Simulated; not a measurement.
Cn, configuration [Rn] 5f14 6d10 7s1 7p1 (a chosen configuration; the ground configuration is not known). Method: scalar-relativistic Kohn-Sham, PBE, spin-polarised, spherical densities, finite nucleus; open shells are filled with parallel spins first (spin-orbit coupling, left out, can overturn this in heavy ions); Fermi nuclear charge, rms radius 6.07 fm (estimated from 0.836 A^(1/3) + 0.57 fm); computed with a radial shooting solver on a logarithmic mesh with Libxc functionals.

Normalised radial functions P(r) = r R(r), r in bohr:

r           6d up
0.001197   0.0000
0.001675   0.0001
0.002325   0.0002
0.003227   0.0006
0.00448    0.0013
0.006219   0.0030
0.008633   0.0067
0.01198    0.0146
0.01677    0.0311
0.02328    0.0613
0.03232    0.1099
0.04486    0.1713
0.06227    0.2132
0.08645    0.1696
0.12      -0.0094
0.1679    -0.2404
0.2331    -0.2474
0.3236     0.0918
0.4492     0.4146
0.6236     0.2169
0.8657    -0.3855
1.202     -0.8161
1.682     -0.7996
2.334     -0.5251
3.241     -0.2489
4.499     -0.0828
6.245     -0.0176
8.669     -0.0021
12.03     -0.0001

6d up: eigenvalue -10.732 eV, 3 radial nodes at r = 0.118, 0.302, 0.709 bohr, <r> = 1.73 bohr, 90 % of the charge inside 2.64 bohr.

Cost: the calculation behind this took 0.36 s of wall time on one thread (processor not recorded).
